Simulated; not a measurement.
All-electron atom: Ts I in [Rn] 5f14 6d10 7s2 7p4.5 7d0.5 (fractional occupations, a model configuration). Method: scalar-relativistic Kohn-Sham, PBE, spin-unpolarised, spherical densities, finite nucleus; Fermi nuclear charge, rms radius 6.13 fm (estimated from 0.836 A^(1/3) + 0.57 fm); computed with a radial shooting solver on a logarithmic mesh with Libxc functionals.

Unscreened Slater integrals over Kohn-Sham orbitals (eV).

| integral | value |
|---|---|
| F0(7d,7d) | 2.0779 |
| F2(7d,7d) | 0.97501 |
| F4(7d,7d) | 0.61263 |
| F0(7d,7p) | 2.8933 |
| F2(7d,7p) | 0.54138 |
| G1(7d,7p) | 0.33060 |
| G3(7d,7p) | 0.20214 |
| F0(7d,7s) | 2.9254 |
| G2(7d,7s) | 0.048896 |
| F0(7d,6d) | 2.9387 |
| F2(7d,6d) | 0.18375 |
| F4(7d,6d) | 0.049519 |
| G0(7d,6d) | 0.018994 |
| G2(7d,6d) | 0.024555 |
| G4(7d,6d) | 0.020513 |
| F0(7p,7p) | 8.8726 |
| F2(7p,7p) | 4.8206 |
| F0(7p,7s) | 10.273 |
| G1(7p,7s) | 4.8773 |
| F0(7p,6d) | 10.866 |
| F2(7p,6d) | 3.7112 |
| G1(7p,6d) | 1.4631 |
| G3(7p,6d) | 1.2213 |
| F0(7s,7s) | 13.157 |
| F0(7s,6d) | 14.839 |
| G2(7s,6d) | 4.8847 |
| F0(6d,6d) | 18.194 |
| F2(6d,6d) | 9.8164 |
| F4(6d,6d) | 6.6744 |

Derived for the open shells (J is the average intra-shell exchange parameter used in DFT+U). 7p: J = F2/5 = 0.9641 eV. 7d: Racah B = F2/49 - 5 F4/441 = 0.01295 eV, C = 35 F4/441 = 0.04862 eV, C/B = 3.75, F4/F2 = 0.628, J = (F2 + F4)/14 = 0.1134 eV.

The calculation behind this took 0.23 s on one thread (processor not recorded).
